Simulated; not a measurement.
The numbers below are computed, except where a source is named.
Species: Dy V. Configuration: [Xe] 4f6 6p2 (not the ground configuration).

Level of theory: scalar-relativistic Kohn-Sham, LDA (Slater exchange, Perdew-Wang correlation), spin-polarised, spherical densities, finite nucleus; open shells are filled with parallel spins first (spin-orbit coupling, left out, can overturn this in heavy ions); Fermi nuclear charge, rms radius 5.2218 fm (a radial shooting solver on a logarithmic mesh with Libxc functionals).

Energy parts (hartree):
part                       energy
total                 -12142.4402
kinetic                13095.7688
electron-nucleus      -29538.8856
Hartree                 4552.5785
exchange-correlation    -251.9019

Orbitals (lengths in bohr, moments of r in powers of bohr; <r^-3> diverges for s and p1/2):
orbital  occ.  eigenvalue (hartree)      <r^2>  <r^-3>      <r^4>   <1/r>
1s up       1             -1972.805  0.0006103       -  9.941e-07   74.49
1s down     1             -1972.803  0.0006103       -  9.941e-07   74.49
2s up       1             -331.1871   0.009536       -  0.0001564   17.31
2s down     1             -331.1812   0.009536       -  0.0001564   17.31
2p up       3             -294.3631   0.007715   12790  0.0001177   16.09
2p down     3             -294.3581   0.007714   12790  0.0001177   16.09
3s up       1             -76.31674    0.06307       -   0.005995   6.363
3s down     1             -76.20177    0.06296       -   0.005974   6.369
3p up       3             -65.00902    0.06332    2715   0.006299   5.967
3p down     3             -64.89479    0.06319    2721   0.006273   5.973
3d up       5             -50.40418    0.05299   363.5   0.004984   5.661
3d down     5             -50.31473    0.05284   364.4   0.004953   5.667
4s up       1             -17.65602     0.3128       -     0.1416   2.711
4s down     1             -17.42453     0.3132       -     0.1421   2.709
4p up       3             -13.89585     0.3514   627.3     0.1833   2.494
4p down     3             -13.66906     0.3522   625.2     0.1844   2.491
4d up       5              -8.76579     0.4114   71.72     0.2702   2.220
4d down     5              -8.54559     0.4139   71.27     0.2746   2.214
5s up       1              -4.19665      1.583       -      3.582   1.128
5s down     1              -4.09441      1.612       -      3.711   1.113
5p up       3              -3.15527      2.008   112.6      5.884  0.9887
4f up       6              -3.10540     0.5917   11.64     0.7313   1.784
5p down     3              -3.07289      2.043   108.7      6.068  0.9758
4f down     0              -2.89779     0.6162   11.40     0.8090   1.764
6p up       2              -1.18997      9.469   24.97      122.9  0.4424
6p down     0              -1.11084      9.775   24.48      132.7  0.4376

The highest occupied level is 6p up at -32.381 eV. The configuration is held as typed, so some empty levels lie below it. Summed over all electrons, <r^2> = 45.80 bohr^2, which gives a Langevin (diamagnetic) susceptibility term of -36.3 x 10^-6 cm^3/mol. The spin density at the nucleus is -1.57 e/bohr^3 (1s -0.28, 2s -1.85, 3s -18.47, 4s 4.93, 5s 14.11). The density falls to 0.001 e/bohr^3 at r = 4.33 bohr. Spin moment in Bohr magnetons: 8.

Cost: the run behind this took 0.25 s (wall time) on one thread (processor not recorded).
